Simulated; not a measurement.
The molybdenum ion Mo3+, 39 electrons, occupied as [Ar] 3d10 4s2 4p5.75 4d3 5d0.25 (fractional occupations, a model configuration). Calculated with a radial shooting solver on a logarithmic mesh with Libxc functionals: Dirac Kohn-Sham, AM05, spin-unpolarised, spherical densities, point nucleus; open shells are shared between the two j in proportion to 2j + 1.

Radial electron density D(r) = 4 pi r^2 rho(r):

```
   r/bohr * D(r) (the largest magnitude, 65.1, reaches the edge; | marks zero)
 0.006096 |             *
 0.007097 |                 *
 0.008196 |                    *
 0.009541 |                        *
  0.01102 |                            *
  0.01283 |                                 *
  0.01481 |                                     *
  0.01725 |                                        *
  0.02008 |                                           *
  0.02319 |                                            *
  0.02699 |                                            *
  0.03117 |                                           *
  0.03629 |                                        *
  0.04191 |                                      *
  0.04879 |                                     *
  0.05635 |                                      *
   0.0656 |                                         *
  0.07637 |                                              *
   0.0882 |                                                   *
   0.1027 |                                                      *
   0.1186 |                                                      *
    0.138 |                                                 *
   0.1594 |                                           *
   0.1856 |                                    *
   0.2143 |                                  *
   0.2495 |                                   *
   0.2905 |                                       *
   0.3355 |                                         *
   0.3906 |                                       *
   0.4511 |                                *
   0.5251 |                       *
   0.6064 |               *
    0.706 |          *
   0.8153 |         *
   0.9492 |         *
    1.105 |        *
    1.276 |       *
    1.486 |     *
    1.716 |   *
    1.997 | *
    2.307 |*
    2.685 *
    3.101 *
    3.611 *
    4.203 *
    4.854 *
    5.651 *
    6.526 *
    7.598 *
    8.775 *
    10.21 *
```

D(r) has 4 maxima, at r = 0.0247, 0.109, 0.341, 0.972 bohr, and minima at 0.0500, 0.220, 0.862 bohr, inside which lie 2.06, 11.09, 29.48 electrons.

The run behind this needed 0.2 s of wall time on one thread (processor not recorded).
